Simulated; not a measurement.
One group Y is varied and pulled off as a radical: drum (HSn)5(YSn)O6(HCO2)6. Gas-phase values, no solvent. Each species was relaxed from one start; no search for lower structures was made at this level. In the def2 sets, heavy atoms carry core potentials. Strings in code marks are SMILES.

The dipole moment from two functionals at the same geometries (PBE-D3(BJ)/def2-SVP), both: PBE-D3(BJ)/def2-SVP and CAM-B3LYP-D3(BJ)/def2-SVP.

```
species                                              PBE-D3(BJ)/def2-SVP (D)  CAM-B3LYP-D3(BJ)/def2-SVP (D)
---------------------------------------------------  -----------------------  -----------------------------
Y = methyl (drum (HSn)5(methylSn)O6(HCO2)6)                             1.10                           1.01
Y = isopropyl (drum (HSn)5(isopropylSn)O6(HCO2)6)                       1.64                           1.50
Y = tert-butyl (drum (HSn)5(tert-butylSn)O6(HCO2)6)                     1.87                           1.73
```

Over these rows, drawn at random from the members with no instability flagged (it was tested for open shells, ions and some series alone), PBE minus CAM-B3LYP-D3(BJ): mean +0.12 D, from +0.08 D to +0.14 D.
